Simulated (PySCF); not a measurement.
Br2Si, charge +2, triplet, geometry from GFN2-xTB of the parent state (a state made from the parent by changing its charge; the spin is typed, not shown lowest); TPSS/6-31G** in PySCF.

Here is a job for PySCF.
```python
from pyscf import gto, scf, dft

mol = gto.Mole()
mol.atom = '''
    Si   -0.01521577   -0.00237586    0.77983544
    Br    1.07276535   -1.63797801   -0.14008693
    Br   -1.06667904    1.63892835   -0.17184725
'''
mol.basis = '6-31g**'
mol.charge = 2
mol.spin = 2
mol.verbose = 5
mol.build()

mf = dft.ROKS(mol)
mf.xc = 'tpss'
mf.kernel()
```

Problem. What does PySCF print? Leave out banner, timings and long lists.

Solution. 
```
PySCF version 2.14.0

[INPUT] verbose = 5
[INPUT] max_memory = 4000
[INPUT] num. atoms = 3
[INPUT] num. electrons = 82
[INPUT] charge = 2
[INPUT] spin (= nelec alpha-beta = 2S) = 2
[INPUT] symmetry False subgroup None
[INPUT] Mole.unit = angstrom
[INPUT] Symbol           X                Y                Z      unit          X                Y                Z       unit  Magmom
[...]
[INPUT] ---------------- BASIS SET ----------------
[INPUT] l, kappa, [nprim/nctr], expnt,             c_1 c_2 ...
[INPUT] Si
[...]
                                2425.58           0.0149288
                                553.867           0.0728478
                                156.34            0.24613
                                50.0683           0.485914
                                17.0178           0.325002
[...]
                                69.8731           -0.0357146
                                22.3363           -0.114985
                                8.15039           0.0935634
                                3.13458           0.603017
                                1.22543           0.418959
[...]
                                0.572922          0.00431572
                                0.222192          1.09818
[...]
                                69.8731           0.0326679
                                22.3363           0.134721
                                8.15039           0.328678
                                3.13458           0.44964
                                1.22543           0.261372
[...]
                                0.572922          0.253539
                                0.222192          0.800669
[...]
[INPUT] Br
[...]
                                17074.44          0.01316744
                                3889.576          0.06504553
                                1097.096          0.2269505
                                352.0624          0.4768357
                                120.7002          0.3583677
[...]
                                589.3838          0.02994853
                                191.8738          0.1256009
                                72.95339          -0.0009832786
                                30.05839          -0.6013141
                                12.52927          -0.4913983
[...]
                                38.58948          0.05542122
                                16.37818          0.26812
                                7.221836          -0.1543606
[...]
  2.96201824e-01  3.12411582e-01  5.79098944e-01  5.82289040e-01
  4.13432474e+00  4.13475921e+00  4.13573657e+00  4.13640127e+00
  4.15606061e+00  4.16502061e+00  4.17091428e+00  4.19092804e+00
  4.33392870e+00  4.34714048e+00]
nelec by numeric integration = [42.00000045 40.00000047]
E1 = -8329.691675995602  E2 = 2488.8675036770264  Ecoul = 2691.6064752021857  Exc = -202.7389715251595
cycle= 49 E= -5436.10794513154  delta_E= -0.000461  |g|= 0.0496  |ddm|= 0.548
[...]
                  Roothaan           | alpha              | beta
  Highest 2-occ = -0.746088244636615 | -0.766451504170324 | -0.733393758987718
  Lowest 0-occ =  -0.573405109446491 | -0.594025683200714 |  -0.55940047223314
  1-occ =         -0.742480407786577 | -0.744907876028263 | -0.727782534100468
  1-occ =         -0.663272860098134 | -0.694922575707459 | -0.629680342003865
  Roothaan mo_energy =
[-4.82202225e+02 -4.82201792e+02 -6.62613114e+01 -6.24656213e+01
 -6.24652142e+01 -5.63027522e+01 -5.63023389e+01 -5.63011582e+01
 -5.63007294e+01 -5.63006854e+01 -5.63002950e+01 -9.00204255e+00
 -9.00167721e+00 -6.84330410e+00 -6.84293513e+00 -6.83714128e+00
 -6.83671089e+00 -6.83561420e+00 -6.83532013e+00 -5.68520811e+00
 -4.06293191e+00 -4.05918440e+00 -4.05908727e+00 -2.99074744e+00
 -2.99038426e+00 -2.98922732e+00 -2.98879116e+00 -2.98808343e+00
 -2.98778120e+00 -2.98335834e+00 -2.98326202e+00 -2.98299055e+00
 -2.98292266e+00 -1.22948359e+00 -1.21333894e+00 -9.29577520e-01
 -8.34323885e-01 -7.69590257e-01 -7.67771849e-01 -7.46088245e-01
 -7.42480408e-01 -6.63272860e-01 -5.73405109e-01 -5.10960214e-01
 -4.16599738e-01 -2.88420902e-01 -2.51859740e-01 -1.62426956e-01
 -1.60837174e-01 -1.35064466e-01 -1.30526055e-01 -1.25593657e-01
 -7.36901229e-02 -6.20776330e-02 -5.41696326e-02 -5.00565793e-02
 -3.51030024e-02 -2.05013637e-02 -9.82344297e-03  9.67091243e-03
  7.74753508e-02  7.76665806e-02  8.22179642e-02  8.56658886e-02
  9.79408444e-02  1.30937002e-01  2.27909167e-01  2.31786226e-01
  2.95272261e-01  3.13420605e-01  5.79137027e-01  5.82485015e-01
  4.13457948e+00  4.13487677e+00  4.13594341e+00  4.13640988e+00
  4.15768218e+00  4.16362719e+00  4.16948517e+00  4.19268758e+00
  4.33413733e+00  4.34727644e+00]
nelec by numeric integration = [42.00000045 40.00000051]
E1 = -8329.54441657282  E2 = 2488.714470685863  Ecoul = 2691.447702102716  Exc = -202.73323141685296
cycle= 50 E= -5436.11371869992  delta_E= -0.00577  |g|= 0.0301  |ddm|= 1.27
SCF not converged.
SCF energy = -5436.11371869992
```

Convergence was not reached.
